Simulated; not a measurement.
The bohrium ion Bh10+, 97 electrons, occupied as [Rn] 5f11 (the NIST ground configuration).

Method: non-relativistic Kohn-Sham, PBE, spin-polarised, spherical densities, point nucleus; open shells are filled with parallel spins first (spin-orbit coupling, left out, can overturn this in heavy ions); relativity is left out, which matters for an element this heavy; computed with a radial shooting solver on a logarithmic mesh with Libxc functionals.

Energy parts (hartree):
part                       energy
total                 -36710.0531
kinetic                36704.0931
electron-nucleus      -86476.2135
Hartree                13613.2734
exchange-correlation    -551.2061

Orbitals (lengths in bohr, moments of r in powers of bohr; r(90%) holds 90 % of the orbital's charge):
\begin{tabular}{lrrrrrr}
orbital & occ. & eigenvalue (hartree) & <r> & r(90%) & <r^4> & <r^2> \\ \hline
1s down & 1 & -5058.196 & 0.01412 & 0.0251 & 1.782e-07 & 0.0002662 \\
1s up & 1 & -5058.196 & 0.01412 & 0.0251 & 1.782e-07 & 0.0002662 \\
2s up & 1 & -909.8392 & 0.05876 & 0.0899 & 0.00002721 & 0.004041 \\
2s down & 1 & -909.8356 & 0.05876 & 0.0899 & 0.00002720 & 0.004041 \\
2p up & 3 & -884.8914 & 0.04946 & 0.0796 & 0.00001672 & 0.002955 \\
2p down & 3 & -884.8893 & 0.04946 & 0.0796 & 0.00001672 & 0.002955 \\
3s up & 1 & -245.7231 & 0.1446 & 0.210 & 0.0008344 & 0.02379 \\
3s down & 1 & -245.6863 & 0.1446 & 0.210 & 0.0008344 & 0.02379 \\
3p up & 3 & -233.1051 & 0.1366 & 0.203 & 0.0007127 & 0.02155 \\
3p down & 3 & -233.0710 & 0.1366 & 0.203 & 0.0007127 & 0.02154 \\
3d up & 5 & -209.5188 & 0.1177 & 0.181 & 0.0004405 & 0.01607 \\
3d down & 5 & -209.4932 & 0.1177 & 0.181 & 0.0004405 & 0.01607 \\
4s up & 1 & -71.73101 & 0.3004 & 0.426 & 0.01443 & 0.1014 \\
4s down & 1 & -71.71655 & 0.3004 & 0.426 & 0.01442 & 0.1013 \\
4p up & 3 & -65.59348 & 0.2976 & 0.426 & 0.01437 & 0.1002 \\
4p down & 3 & -65.57831 & 0.2976 & 0.426 & 0.01436 & 0.1002 \\
4d up & 5 & -54.07025 & 0.2893 & 0.424 & 0.01380 & 0.09585 \\
4d down & 5 & -54.05268 & 0.2893 & 0.424 & 0.01378 & 0.09581 \\
4f up & 7 & -37.87912 & 0.2683 & 0.407 & 0.01152 & 0.08289 \\
4f down & 7 & -37.85169 & 0.2683 & 0.407 & 0.01150 & 0.08285 \\
5s up & 1 & -21.23794 & 0.5916 & 0.829 & 0.2100 & 0.3902 \\
5s down & 1 & -21.14159 & 0.5914 & 0.829 & 0.2099 & 0.3900 \\
5p up & 3 & -18.60668 & 0.6070 & 0.857 & 0.2379 & 0.4124 \\
5p down & 3 & -18.50965 & 0.6068 & 0.857 & 0.2379 & 0.4122 \\
5d up & 5 & -13.84918 & 0.6442 & 0.925 & 0.3185 & 0.4686 \\
5d down & 5 & -13.75181 & 0.6443 & 0.925 & 0.3193 & 0.4688 \\
5f up & 7 & -7.84251 & 0.7420 & 1.11 & 0.6415 & 0.6342 \\
5f down & 4 & -7.74990 & 0.7439 & 1.11 & 0.6519 & 0.6381 \\
6s up & 1 & -7.44749 & 1.186 & 1.65 & 3.281 & 1.555 \\
6s down & 1 & -7.40686 & 1.190 & 1.65 & 3.327 & 1.566 \\
6p up & 3 & -6.51528 & 1.258 & 1.76 & 4.205 & 1.753 \\
6p down & 3 & -6.48115 & 1.263 & 1.76 & 4.268 & 1.766 \\
6d up & 0 & -4.95055 & 1.441 & 2.03 & 7.413 & 2.309 \\
6d down & 0 & -4.92809 & 1.447 & 2.04 & 7.530 & 2.328 \\
7s up & 0 & -3.71992 & 2.145 & 2.94 & 33.97 & 5.076 \\
7s down & 0 & -3.70907 & 2.151 & 2.95 & 34.33 & 5.103 \\
\end{tabular}

The highest occupied level is 6p down at -176.36 eV. The electron density at the nucleus is 8.888e+05 e/bohr^3.

Run time: the calculation behind this needed 0.23 s on one thread (processor not recorded).
